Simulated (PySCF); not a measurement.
Lowest singlet excitation (eV) of eight silicon and germanium compounds: TDA-PBE beside TDA-B3LYP, computed with PySCF for isolated molecules in the bases named; differences from unrounded values. The eight are the first of their class met in an unordered collection, after screening for sound electronic states; none was chosen by its value. Each molecule has one DFT geometry for both levels.

```
molecule                                                  basis  TDA-B3LYP  TDA-PBE  difference
----------------------------------------------------  ---------  ---------  -------  ----------
Si(H)(Me)(OH)(NH2) (CH₇NOSi), SMILES C[SiH](N)O       def2-SVPD       6.38     5.88       -0.50
C₃H₁₃NSi₂, SMILES C[SiH2]N[C@H](C)[SiH3]              def2-SVPD       5.62     5.03       -0.59
F2H5NSi2, SMILES F[SiH](N[SiH3])F                     def2-SVPD       6.65     6.17       -0.48
Si(F)2(vinyl)(OH) (C2H4F2OSi), SMILES C=C[Si](O)(F)F  def2-SVPD       6.96     6.37       -0.58
Ge(H)2(Cl)(Et) (C₂H₇ClGe), SMILES C[CH2][GeH2][Cl]    def2-SVPD       6.56     6.14       -0.42
CH9NOSi3, SMILES [SiH3][C@H]1N[SiH2]O[SiH2]1          def2-SVPD       5.47     4.73       -0.74
Si(H)(Cl)2(vinyl) (C₂H₄Cl₂Si), SMILES C=C[SiH](Cl)Cl  def2-SVPD       6.24     5.54       -0.71
SiF2ClBr, SMILES Cl[Si](F)(Br)F                       def2-SVPD       6.91     6.50       -0.41
```

TDA-PBE lies below TDA-B3LYP in 8 and above it in 0 of the eight; the mean signed difference is -0.55 and the largest -0.74 eV.
